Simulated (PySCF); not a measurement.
Isomers of C9H7N, one GFN2-xTB conformer each. Single-point energies are computed at PBE0/pcSseg-1 (PySCF, gas phase, no added dispersion term), electronic only.

```tsv
SMILES	GFN2-xTB relative energy (kJ/mol)
C#CC#CCn1cccc1	328.2
[H]/N=C/c1ccc(C#C)cc1	261.3
C=Cc1ccc(C#N)cc1	172.6
c1ccc2cnccc2c1	0.0
N#C/C=C/c1ccccc1	166.6
```

Conformers: `[CH:1]#[C:2][C:3]#[C:4][CH2:5][n:6]1[cH:7][cH:8][cH:9][cH:10]1` with C4–C5–N6–C7 88°; `[H]/[N:8]=[CH:7]/[c:6]1[cH:5][cH:4][c:3]([C:2]#[CH:1])[cH:10][cH:9]1` with C5–C6–C7–N8 0°; `[CH2:1]=[CH:2][c:3]1[cH:4][cH:5][c:6]([C:7]#[N:8])[cH:9][cH:10]1` with C1–C2–C3–C4 174°; `[N:1]#[C:2]/[CH:3]=[CH:4]/[c:5]1[cH:6][cH:7][cH:8][cH:9][cH:10]1` with C3–C4–C5–C6 0°.

Task: What does PBE0/pcSseg-1 give for the same structures?

Result: 
```csv
SMILES,PBE0/pcSseg-1 E (Eh),PBE0/pcSseg-1 (kJ/mol),GFN2-xTB (kJ/mol),point group
c1ccc2cnccc2c1,-401.40098,0.0,0.0,Cs
N#C/C=C/c1ccccc1,-401.36117,104.5,166.6,Cs
C=Cc1ccc(C#N)cc1,-401.35808,112.6,172.6,near Cs
[H]/N=C/c1ccc(C#C)cc1,-401.30953,240.1,261.3,Cs
C#CC#CCn1cccc1,-401.23947,424.0,328.2,Cs
```

Both levels put the same isomer lowest; measured from each level's own lowest isomer, the values differ by up to 95.8 kJ/mol (C#CC#CCn1cccc1: 328.2 against 424.0). As drawn, the highest has a C≡C bond, which the lowest lacks. Neighbours about 10 kJ/mol apart or less (N#C/C=C/c1ccccc1 and C=Cc1ccc(C#N)cc1) can change places with a better method, another conformer or zero-point energy.

Task: Which frontier levels, dipoles and rotational constants go with these structures?

Result: 
```tsv
SMILES	HOMO (eV, PBE0/pcSseg-1)	LUMO (eV)	dipole (D)	A, B, C (MHz)
c1ccc2cnccc2c1	-6.79	-1.59	2.57	3246, 1254, 904.5
N#C/C=C/c1ccccc1	-7.18	-2.25	5.36	5178, 616.6, 551.0
C=Cc1ccc(C#N)cc1	-7.17	-2.08	4.92	5045, 722.5, 632.2
[H]/N=C/c1ccc(C#C)cc1	-6.89	-1.82	1.69	5074, 727.4, 636.2
C#CC#CCn1cccc1	-6.22	-0.90	1.63	3467, 604.5, 580.0
```

Timing: 5 timed runs behind this (PBE0/pcSseg-1 NMR shielding; inputs of 17 atoms) needed 29 to 60 s of wall time each (median 33 s), on one thread of Arm Neoverse V1 (where recorded). Some hosts were shared with other jobs, which can slow a run.
